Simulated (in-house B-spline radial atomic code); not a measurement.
Orbital energies and mean radii along the 46-electron series, configuration [Kr] 4d10. The effective charge is n√(-2ε), a non-relativistic measure. Computed with a B-spline radial code for spherical atoms: Dirac-Hartree-Fock, average of the configuration, finite nuclei.

```tsv
ion	Z	energy of 4p1/2 (Eh)	mean radius of 4p1/2 (bohr)	energy of 4s1/2 (Eh)	mean radius of 4s1/2 (bohr)	energy of 3d3/2 (Eh)	mean radius of 3d3/2 (bohr)	effective charge of 4p1/2
U46+	92	-116.9	0.29782	-123	0.30169	-215.61	0.13354	61.162
Np47+	93	-121.41	0.29259	-127.65	0.29656	-222.84	0.13165	62.332
Pu48+	94	-126.03	0.28749	-132.4	0.29157	-230.2	0.1298	63.506
Am49+	95	-130.76	0.28252	-137.26	0.2867	-237.68	0.128	64.686
Cm50+	96	-135.59	0.27767	-142.23	0.28194	-245.28	0.12624	65.871
Bk51+	97	-140.54	0.27293	-147.31	0.27729	-253.01	0.12453	67.061
Cf52+	98	-145.59	0.2683	-152.51	0.27275	-260.86	0.12285	68.257
Es53+	99	-150.77	0.26378	-157.82	0.2683	-268.84	0.12121	69.459
Fm54+	100	-156.06	0.25936	-163.25	0.26396	-276.95	0.11961	70.667
Md55+	101	-161.47	0.25504	-168.8	0.25971	-285.18	0.11805	71.882
No56+	102	-167.01	0.25081	-174.47	0.25554	-293.54	0.11652	73.104
Lr57+	103	-172.67	0.24666	-180.27	0.25147	-302.03	0.11503	74.333
Rf58+	104	-178.46	0.2426	-186.2	0.24747	-310.64	0.11357	75.569
Db59+	105	-184.38	0.23861	-192.26	0.24355	-319.38	0.11214	76.813
Sg60+	106	-190.44	0.23471	-198.46	0.23971	-328.25	0.11074	78.065
Bh61+	107	-196.64	0.23087	-204.8	0.23594	-337.25	0.10937	79.326
Hs62+	108	-202.99	0.22711	-211.28	0.23223	-346.38	0.10803	80.595
```

Problem. How does the screening of 4p1/2 change?

Solution. Z less the effective charge goes from 30.84 at Z = 92 to 27.40 at Z = 108; as the effective charge is taken from the energy by the non-relativistic formula, relativistic binding enters this too.

Run times: 17 timed runs behind this needed 0.42 to 1.1 s of wall time each (median 0.72 s), on one thread (processor not recorded).
